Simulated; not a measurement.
Reactions of AlBrH$_{2}$S, SMILES `[SH][AlH][Br]`.

Calculated with an electronic-structure code (gas phase, PBE0-D4/def2-TZVP geometries, no zero-point term in ΔE). CCSD(T)/CBS adds triple-zeta CCSD(T) − MP2 to the extrapolated MP2 energy (def2 sets, frozen cores). This one scheme is used for every species, atoms too. Open shells (•) are unrestricted, without spin–orbit coupling. Spin–orbit coupling would lower the free atoms: a little for Cl. Bonds to Br, Ge are less sure, by a few kJ/mol each and by 10 to 20 or more in all where they break to atoms, as the def2 sets lack core-valence functions. Scalar relativity is left out up to krypton. Each species was taken in one conformer, which may not be the lowest.

(1) Order these by ΔE at CCSD(T)/CBS, lowest first. (An estimate is asked.)
A. `[SH][AlH][Br]` + `CNC` → `C[N](C)[AlH][SH]` + HBr
B. `[SH][AlH][Br]` + `C[N](C)[Ge]([OH])([N](C)C)[N](C)C` → `C[N](C)[Al]([SH])[Br]` + `C[N](C)[GeH]([OH])[N](C)C`
C. `[SH][AlH][Br]` + `CCN` → `[CH3][AlH][Br]` + `NCS`
D. `[SH][AlH][Br]` + Cl• → `[SH][Al][Br]`• + HCl
E. `[SH][AlH][Br]` + CH₄ → `[CH3][AlH][Br]` + H₂S

Largest T1 diagnostic: 0.012, for `[SH][Al][Br]`•.

Answers

(1) D (-20.3 kcal/mol), B (-15.7 kcal/mol), A (+18.4 kcal/mol), E (+28.6 kcal/mol), C (+30.6 kcal/mol).

Wall-clock times of runs on species here: PBE0-D4/def2-TZVP vibrational analysis (10 runs), 1.5 s to 2.8 min each. They ran on 2 threads of AMD EPYC 7R13 or Arm Neoverse V2 (where recorded). Some shared hosts; development build.
